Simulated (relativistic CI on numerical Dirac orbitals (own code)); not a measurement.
**Line list: Forbidden lines, Db CI**

Calculated at this level of theory: Dirac-Coulomb-Breit CI, orbitals from a KLI potential per configuration, QED by a radiative potential, unscaled Slater integrals (own radial code, finite nucleus).

Configuration list (outside the closed core 1s2): 2s2.2p, 2s.2p2, 2p3, 2s2.3s, 2s2.3p, 2s2.3d, 2p2.3s, 2p2.3p, 2s.2p.3s, 2p2.3d, 2s.2p.3p, 2s2.4s, 2s.2p.3d, 2s2.4p, 2s2.4d, 2s2.4f. Levels of other configurations are missing.

| λ vac (Å) | Lower | Upper | Type | A (s⁻¹) | log gf |
| --- | --- | --- | --- | --- | --- |
| 0.3477 | 2s2.2p 2P°_1/2 [1] | 2s2.4f 2F°_5/2 [65] | E2 | 4.42e+13 | -2.32 |
| 0.3503 | 2s2.2p 2P°_1/2 [1] | 2s2.4p 2P°_3/2 [62] | E2 | 9.09e+12 | -3.17 |
| 0.4228 | 2s2.2p 2P°_3/2 [3] | 2s.2p.3d 2F°_7/2 [100] | E2 | 9.40e+13 | -1.70 |
| 0.4233 | 2s.2p2 4P_3/2 [4] | 2p2.3d 4D_7/2 [103] | E2 | 1.22e+14 | -1.58 |
| 0.4237 | 2s.2p2 2D_5/2 [5] | 2p2.3d 2G_9/2 [104] | E2 | 1.34e+14 | -1.44 |
| 0.4240 | 2s2.2p 2P°_3/2 [3] | 2s.2p.3d 2P°_1/2 [99] | E2 | 1.59e+14 | -2.07 |
| 0.4244 | 2s2.2p 2P°_3/2 [3] | 2s.2p.3d 2D°_3/2 [98] | E2 | 1.58e+14 | -1.77 |
| 0.4247 | 2s2.2p 2P°_1/2 [1] | 2s.2p.3d 2P°_3/2 [42] | E2 | 1.53e+14 | -1.78 |
| 0.4306 | 2s.2p2 4P_3/2 [4] | 2p2.3d 4D_1/2 [90] | E2 | 1.17e+14 | -2.19 |
| 0.4308 | 2s.2p2 4P_3/2 [4] | 2p2.3d 4F_3/2 [88] | E2 | 9.32e+13 | -1.98 |
| 0.4309 | 2s.2p2 4P_3/2 [4] | 2p2.3d 4F_5/2 [87] | E2 | 4.91e+13 | -2.09 |
| 0.4311 | 2s.2p2 2D_5/2 [5] | 2s.2p.3d 4F°_9/2 [92] | M2 | 1.07e+12 | -3.53 |
| 0.4313 | 2s.2p2 2D_5/2 [5] | 2p2.3d 2G_7/2 [89] | E2 | 5.08e+13 | -1.95 |
| 0.4315 | 2s.2p2 2D_5/2 [5] | 2p2.3d 4F_5/2 [87] | E2 | 3.85e+13 | -2.19 |
| 0.4327 | 2s.2p2 4P_1/2 [2] | 2p2.3d 2D_3/2 [40] | E2 | 1.29e+14 | -1.84 |
| 0.4330 | 2s2.2p 2P°_1/2 [1] | 2s.2p.3d 2F°_5/2 [33] | E2 | 9.77e+13 | -1.78 |
| 0.4333 | 2s.2p2 2D_3/2 [6] | 2p2.3d 2G_7/2 [89] | E2 | 6.88e+13 | -1.81 |
| 0.4336 | 2s.2p2 2P_1/2 [7] | 2p2.3d 4F_5/2 [87] | E2 | 3.53e+13 | -2.22 |
| 0.4392 | 2s.2p2 2D_3/2 [6] | 2s.2p.3p 2S_1/2 [77] | E2 | 1.56e+13 | -3.04 |
| 0.4396 | 2s2.2p 2P°_1/2 [1] | 2s2.3p 2P°_3/2 [26] | E2 | 1.71e+13 | -2.70 |
| 0.4397 | 2s.2p2 4P_3/2 [4] | 2s.2p.3p 4D_7/2 [67] | E2 | 1.09e+13 | -2.60 |
| 0.4403 | 2s.2p2 2D_5/2 [5] | 2s.2p.3p 4D_7/2 [67] | E2 | 6.44e+12 | -2.82 |
| 0.4419 | 2s.2p2 4P_1/2 [2] | 2s.2p.3p 2D_5/2 [29] | E2 | 1.38e+13 | -2.62 |
| 0.4470 | 2s2.2p 2P°_3/2 [3] | 2s2.4f 2F°_7/2 [66] | E2 | 5.90e+13 | -1.85 |
| 0.4531 | 2s2.2p 2P°_3/2 [3] | 2s2.4p 2P°_3/2 [62] | E2 | 5.48e+12 | -3.17 |
| 0.5978 | 2s.2p2 4P_5/2 [9] | 2s.2p.3d 4F°_9/2 [92] | M2 | 1.50e+12 | -3.09 |
| 0.6146 | 2s2.2p 2P°_3/2 [3] | 2s2.3p 2P°_3/2 [26] | E2 | 1.30e+13 | -2.53 |
| 0.6150 | 2s.2p2 2P_3/2 [11] | 2s.2p.3p 2S_1/2 [77] | E2 | 1.65e+13 | -2.73 |
| 0.6154 | 2s.2p2 2D_5/2 [5] | 2s.2p.3p 2D_5/2 [29] | E2 | 7.34e+12 | -2.60 |
| 0.6156 | 2s.2p2 4P_5/2 [9] | 2s.2p.3p 4D_7/2 [67] | E2 | 9.29e+12 | -2.37 |
| 0.6195 | 2s.2p2 2D_3/2 [6] | 2s.2p.3p 2D_5/2 [29] | E2 | 3.40e+12 | -2.93 |
| 0.6966 | 2s2.2p 2P°_3/2 [3] | 2s2.3p 2P°_1/2 [17] | M1 | 2.66e+12 | -3.41 |
| 0.6966 | 2s2.2p 2P°_3/2 [3] | 2s2.3p 2P°_1/2 [17] | E2 | 2.20e+13 | -2.49 |
| 1.4723 | 2s2.2p 2P°_1/2 [1] | 2s.2p2 2D_5/2 [5] | M2 | 1.61e+10 | -4.50 |
| 1.5440 | 2s2.2p 2P°_1/2 [1] | 2s2.2p 2P°_3/2 [3] | M1 | 2.02e+12 | -2.54 |
| 1.5470 | 2s.2p.3d 2F°_7/2 [39] | 2s.2p.3d 4F°_9/2 [92] | M1 | 2.07e+12 | -2.13 |
| 1.5479 | 2s.2p.3p 2D_5/2 [29] | 2s.2p.3p 4D_7/2 [67] | M1 | 2.07e+12 | -2.23 |
| 1.5676 | 2s.2p2 4P_1/2 [2] | 2s.2p2 2D_5/2 [5] | E2 | 6.96e+10 | -3.81 |
| 1.5754 | 2s.2p2 4P_1/2 [2] | 2s.2p2 4P_3/2 [4] | M1 | 2.32e+12 | -2.46 |

Terms are leading LS components. Brackets give the number of a level in order of energy, since labels repeat. The list gives strong lines, with weight on those to low levels, among the lowest 116 of 132 levels, so that lines to higher ones, which can be the strongest, are missing. Levels whose partners in the same complex of configurations lie outside the list can be far off, and so can their lines. Rates are taken at the computed energies, electric ones in the length gauge.

At this charge energies of transitions that change n are usually good to better than 1 %, and those within a shell (Δn = 0) to a few per cent.

LS names give the leading component of a level, which can be under half, so a name can repeat, a term be missing and a line seem to break the LS rules.

Timing: the calculation behind this took 0.64 s of wall time on one thread (processor not recorded).
